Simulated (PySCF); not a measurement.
Members of one family of related compounds. Computed, not measured: TDDFT PBE0/def2-SVPD, vertical, gas phase, core orbitals frozen in the response, def2 core potentials past Kr (PySCF 2.14.0, density-fitted response routines). Geometries: PBE0-D3(BJ)/def2-SVP; one conformer of each isolated species. Triplets are in the Tamm–Dancoff approximation. 'Strongest' means the level of largest summed f among the lowest 10 singlets; it needn't be the same kind of state in each. Atoms past krypton carry core potentials; spin–orbit coupling is left out.

Problem. Rank by computed lowest singlet excitation energy, lowest first.
A. cis-Sn(NH3)2Cl4 (`[NH3]->[Sn](<-[NH3])([Cl])([Cl])([Cl])[Cl]`)
B. cis-Sn(NCMe)2Cl4 (`CC#[N]->[Sn]([Cl])([Cl])([Cl])([Cl])<-[N]#CC`)
C. trans-Sn(PH3)2Cl4 (`[PH3]->[Sn](<-[PH3])([Cl])([Cl])([Cl])[Cl]`)
D. trans-Sn(H2O)2Cl4 (`[OH2]->[Sn](<-[OH2])([Cl])([Cl])([Cl])[Cl]`)

Solution. C (3.79 eV), D (3.94 eV), B (4.32 eV), A (4.61 eV).

```tsv
SMILES	S1 (eV)	first f ≥ 0.01 (nm)	strongest (eV)	α (au)	f (S1)	LUMO (eV)	S1 mainly
[PH3]->[Sn](<-[PH3])([Cl])([Cl])([Cl])[Cl]	3.79	280	4.45	157.3	0.000	-2.81	H→L (100%)
[OH2]->[Sn](<-[OH2])([Cl])([Cl])([Cl])[Cl]	3.94	269	4.61	110.8	0.000	-3.10	H→L (100%)
CC#[N]->[Sn]([Cl])([Cl])([Cl])([Cl])<-[N]#CC	4.32	264	4.76	158.6	0.000	-2.34	H→L (99%)
[NH3]->[Sn](<-[NH3])([Cl])([Cl])([Cl])[Cl]	4.61	263	6.29	119.6	0.000	-2.51	H→L (99%)
```

H and L stand for HOMO and LUMO.

- `[PH3]->[Sn](<-[PH3])([Cl])([Cl])([Cl])[Cl]`: Löwdin shares by element: HOMO chlorine 100%; LUMO chlorine 40% or more, tin 24% (atoms not listed hold the other 36%).
- `[OH2]->[Sn](<-[OH2])([Cl])([Cl])([Cl])[Cl]`: Löwdin shares by element: HOMO chlorine 100%; LUMO chlorine 46% or more, tin 26% (atoms not listed hold the other 28%).
- `CC#[N]->[Sn]([Cl])([Cl])([Cl])([Cl])<-[N]#CC`: Löwdin shares by element: HOMO chlorine 98%; LUMO chlorine 48% or more, tin 24% (atoms not listed hold the other 27%).
- `[NH3]->[Sn](<-[NH3])([Cl])([Cl])([Cl])[Cl]`: Löwdin shares by element: HOMO chlorine 99%; LUMO chlorine 45% or more, tin 25% (atoms not listed hold the other 30%).

Timing: 4 timed runs behind this (TDDFT PBE0/def2-SVPD; inputs of 11 to 17 atoms) took 3.5 to 11 min of wall time each, on one thread of various Arm Neoverse and Intel Xeon processors. The hosts were shared, so the times are rough.
